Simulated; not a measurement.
The numbers below are computed, except where a source is named.
Fractional charge and spin in the 6s shell of californium: the spin-up occupation runs from 0 to 1 and the spin-down occupation from 0 to 1; the fullest corner is Cf2+, [Xe] 4f14 5d10 5f(up 5, down 5) 6p6 6s(up 1, down 1). Code: a radial shooting solver on a logarithmic mesh with Libxc functionals. Model: scalar-relativistic Kohn-Sham, r2SCAN, spin-polarised, spherical densities, finite nucleus; meta-GGA in the generalised Kohn-Sham scheme; Fermi nuclear charge, rms radius of each element as measured or else 0.836 A^(1/3) + 0.57 fm. Energy (eV) above the fullest corner. The planes named below are the two flat planes that join the four corners, with an edge along up + down = one added electron.

down \ up        0     0.25      0.5    0.75       1
0          170.970  146.424  122.750  99.940  77.991
0.25       146.424  122.853  100.142  78.284  57.272
0.5        122.750  100.142   78.381  57.461  37.374
0.75        99.940   78.284   57.461  37.466  18.287
1           77.991   57.272   37.374  18.287   0.000

Corners above the fullest one (they belong to Cf3+ and the next ion): (up 1, down 0) 77.991 eV, (up 0, down 1) 77.991 eV, (up 0, down 0) 170.97 eV. With half an added electron in each spin the energy lies 0.391 eV from the planes, and with half an added electron in spin up alone -1.731 eV. The planes are only a guide here: the flat-plane condition holds for ground states with one frontier orbital, while this shell lies below other occupied shells, so the corners above the fullest one are inner-hole states and not the ground states of those ions.

Time and hardware: 15 timed runs behind this took 0.29 to 3 s of wall time each (median 0.3 s), on one thread (processor not recorded).
